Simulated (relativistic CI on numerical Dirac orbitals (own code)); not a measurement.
**Forbidden transitions in Th86+**

Computed by Dirac-Coulomb-Breit CI, KLI orbitals optimised for each configuration, model QED (radiative potential, 1s self-energy scaled to tabulated hydrogen-like ionisation energies), unscaled Slater integrals (own radial code, finite nucleus).

CI space (outside the closed core 1s2): 2s2, 2s.2p, 2p2, 2p.3s, 2p.3p, 2s.3s, 2s.3p, 2s.3d, 2s.4s, 2s.4p, 2s.4d, 2s.4f, 3s2, 3s.3p, 3p2. Levels of other configurations are missing.

```csv
λ vac (Å),Lower,Upper,Type,A (s⁻¹),E lower (Ry),E upper (Ry)
0.5196,2s.2p 3P°_1 [3],2s.4f 3F°_3 [45],E2,1.93e+13,21.37,1775.14
0.6122,2s.2p 3P°_2 [5],2s.4f 3F°_4 [47],E2,2.47e+13,290.83,1779.22
0.6158,2s.2p 1P°_1 [6],2s.4f 1F°_3 [48],E2,2.09e+13,299.56,1779.36
0.6695,2s.2p 3P°_0 [2],2s.3p 3P°_2 [19],E2,2.50e+12,18.44,1379.64
0.6709,2s.2p 3P°_1 [3],2s.3p 3P°_2 [19],E2,3.85e+12,21.37,1379.64
0.8369,2s.2p 3P°_2 [5],2s.3p 3P°_2 [19],E2,3.72e+12,290.83,1379.64
0.8437,2s.2p 1P°_1 [6],2s.3p 3P°_2 [19],E2,1.49e+12,299.56,1379.64
0.9040,2s.2p 3P°_2 [5],2s.3p 3P°_0 [14],E2,1.03e+13,290.83,1298.90
0.9119,2s.2p 1P°_1 [6],2s.3p 3P°_0 [14],M1,5.15e+11,299.56,1298.90
3.3819,2s.2p 3P°_1 [3],2s.2p 3P°_2 [5],M1,2.16e+11,21.37,290.83
```

Terms are leading LS components. Brackets give the number of a level in order of energy, since labels repeat. The list gives strong lines, with weight on those to low levels, among the lowest 48 of 58 levels, so that lines to higher ones, which can be the strongest, are missing. Levels whose partners in the same complex of configurations lie outside the list can be far off, and so can their lines. Rates are taken at the computed energies, electric ones in the length gauge.

At this charge energies of transitions that change n are usually good to better than 1 %, and those within a shell (Δn = 0) to a few per cent.

LS names give the leading component of a level, which can be under half, so a name can repeat, a term be missing and a line seem to break the LS rules.

The run behind this took 0.35 s (wall time) on one thread (processor not recorded).
